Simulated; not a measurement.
**Match the barriers**

Saddle point of C2H8OSi, singlet (C₂H₈OSi (CO[SiH2]C) → CH₄OSi ([CH2][O][SiH2]) + CH₄; bonds formed: C2–H5; bonds broken: Si1–C2, C4–H5), PBE0-D4/def2-TZVP structure:

```json
{"atom": "Si1", "x (Å)": "-1.3283", "y (Å)": "-0.0255", "z (Å)": "0.8691"}
{"atom": "C2", "x (Å)": "1.2772", "y (Å)": "-0.7039", "z (Å)": "0.5209"}
{"atom": "O3", "x (Å)": "-1.3158", "y (Å)": "0.1812", "z (Å)": "-0.7763"}
{"atom": "C4", "x (Å)": "-0.2094", "y (Å)": "0.5829", "z (Å)": "-1.4052"}
{"atom": "H5", "x (Å)": "0.6779", "y (Å)": "-0.1310", "z (Å)": "-0.4518"}
{"atom": "H6", "x (Å)": "-2.7213", "y (Å)": "-0.4580", "z (Å)": "1.1834"}
{"atom": "H7", "x (Å)": "-1.0645", "y (Å)": "1.2764", "z (Å)": "1.5595"}
{"atom": "H8", "x (Å)": "2.2254", "y (Å)": "-0.6197", "z (Å)": "-0.0210"}
{"atom": "H9", "x (Å)": "1.0662", "y (Å)": "-1.7552", "z (Å)": "0.6887"}
{"atom": "H10", "x (Å)": "1.3934", "y (Å)": "-0.1861", "z (Å)": "1.4692"}
{"atom": "H11", "x (Å)": "0.1282", "y (Å)": "1.6007", "z (Å)": "-1.2030"}
{"atom": "H12", "x (Å)": "-0.1291", "y (Å)": "0.2382", "z (Å)": "-2.4335"}
```

Computed with an electronic-structure code (basis: def2-TZVPP, with def2-QZVPP for the basis limit); correlated methods freeze the cores. Extrapolation: Hartree–Fock as exp(−7.88 √X), correlation as X^−2.97. Four methods, as single points on the PBE0-D4 structures, gave these electronic barriers from the start structure: 3.638, 4.122, 4.397, 6.003 eV.

The methods were, in alphabetical order, CCSD(T), HF, r2SCAN-D4, SPW92. Which gave which? (A judgement: the text doesn't fix the answer.)

By the calculation: SPW92 3.638; r2SCAN-D4 4.122; CCSD(T) 4.397; HF 6.003 eV. For comparison, CCSD(T) at an estimated basis limit (MP2 extrapolated from triple and quadruple zeta, plus CCSD(T) − MP2 in triple zeta) gives 4.431 eV.

The T1 diagnostic stays at or below 0.033. The T1 diagnostic is large here, which may signal multireference character or strong orbital relaxation, so CCSD(T) is less sure. The restricted Hartree–Fock reference is unstable towards an unrestricted one at one or more of these structures. A large double-excitation amplitude points to some diradical character; no triplet was computed.

Labels in which every atom is bracketed show which atoms are joined, not bond orders.

For scale, one of the runs: CCSD(T)/def2-TZVPP, 247 basis functions, launched by `dft run in.yaml --threads 4 --pin off --events-out ev --progress --plain --max-ram 9574MiB`. Hardware: 4 CPU threads of an Intel Xeon, shared host. Wall time 3.6 min; peak host memory 5.1 GiB.
